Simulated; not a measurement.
The numbers below are computed, except where a source is named.
All-electron atom: Cm III in [Rn] 5f8.

Level of theory: scalar-relativistic Kohn-Sham, exchange-only LDA, spin-polarised, spherical densities, point nucleus; open shells are filled with parallel spins first (spin-orbit coupling, left out, can overturn this in heavy ions) (a radial shooting solver on a logarithmic mesh with Libxc functionals).

Energy parts (eV):
total: -848989.26
kinetic: 1019896.90
electron-nucleus: -2168524.05
Hartree: 312828.76
exchange: -13190.88

Orbitals (lengths in bohr, moments of r in powers of bohr; <r^-3> diverges for s and p1/2; r(max) is where P^2 peaks):
\begin{tabular}{lrrrrrr}
orbital & occ. & eigenvalue (eV) & <r> & <r^4> & r(max) & <r^-3> \\ \hline
1s up & 1 & -128896.9 & 0.01278 & 1.550e-07 & 0.007493 & - \\
1s down & 1 & -128896.9 & 0.01278 & 1.550e-07 & 0.007493 & - \\
2s up & 1 & -24509.42 & 0.05366 & 0.00002079 & 0.04514 & - \\
2s down & 1 & -24509.39 & 0.05366 & 0.00002079 & 0.04514 & - \\
2p up & 3 & -20026.19 & 0.05066 & 0.00001987 & 0.03910 & 57070 \\
2p down & 3 & -20026.16 & 0.05066 & 0.00001986 & 0.03910 & 57070 \\
3s up & 1 & -6279.952 & 0.1386 & 0.0007324 & 0.1282 & - \\
3s down & 1 & -6279.285 & 0.1386 & 0.0007324 & 0.1282 & - \\
3p up & 3 & -5049.435 & 0.1439 & 0.0009057 & 0.1321 & 14080 \\
3p down & 3 & -5048.739 & 0.1439 & 0.0009056 & 0.1321 & 14080 \\
3d up & 5 & -4056.424 & 0.1312 & 0.0007030 & 0.1082 & 1501 \\
3d down & 5 & -4055.862 & 0.1312 & 0.0007028 & 0.1082 & 1501 \\
4s up & 1 & -1646.768 & 0.2988 & 0.01449 & 0.2847 & - \\
4s down & 1 & -1646.266 & 0.2988 & 0.01449 & 0.2848 & - \\
4p up & 3 & -1245.875 & 0.3240 & 0.02064 & 0.3067 & 3788 \\
4p down & 3 & -1245.408 & 0.3240 & 0.02062 & 0.3067 & 3787 \\
4d up & 5 & -868.6442 & 0.3354 & 0.02559 & 0.3093 & 371.2 \\
4d down & 5 & -868.1276 & 0.3353 & 0.02554 & 0.3093 & 371.2 \\
4f up & 7 & -477.3594 & 0.3277 & 0.02749 & 0.2660 & 84.49 \\
4f down & 7 & -476.6381 & 0.3276 & 0.02738 & 0.2661 & 84.51 \\
5s up & 1 & -382.2885 & 0.6133 & 0.2472 & 0.5848 & - \\
5s down & 1 & -379.9369 & 0.6119 & 0.2450 & 0.5840 & - \\
5p up & 3 & -255.6769 & 0.6937 & 0.4158 & 0.6529 & 942.7 \\
5p down & 3 & -252.6971 & 0.6918 & 0.4115 & 0.6516 & 950.8 \\
5d up & 5 & -129.8166 & 0.8080 & 0.8296 & 0.7331 & 76.27 \\
5d down & 5 & -126.2726 & 0.8056 & 0.8231 & 0.7308 & 77.09 \\
5f up & 7 & -16.9237 & 1.262 & 8.757 & 0.9292 & 8.105 \\
5f down & 1 & -13.4040 & 1.319 & 12.26 & 0.9278 & 7.783 \\
6s up & 1 & -66.7552 & 1.351 & 6.001 & 1.235 & - \\
6s down & 1 & -63.2066 & 1.363 & 6.272 & 1.238 & - \\
6p up & 3 & -37.0590 & 1.694 & 15.69 & 1.493 & 145.7 \\
6p down & 3 & -34.3411 & 1.728 & 17.22 & 1.509 & 137.3 \\
\end{tabular}

The highest occupied level is 5f down at -13.404 eV. Spin moment in Bohr magnetons: 6. The density falls to 0.001 e/bohr^3 at r = 3.67 bohr. Summed over all electrons, <r^2> = 55.77 bohr^2, which gives a Langevin (diamagnetic) susceptibility term of -44.2 x 10^-6 cm^3/mol.

The run behind this took 0.48 s on one thread (processor not recorded).
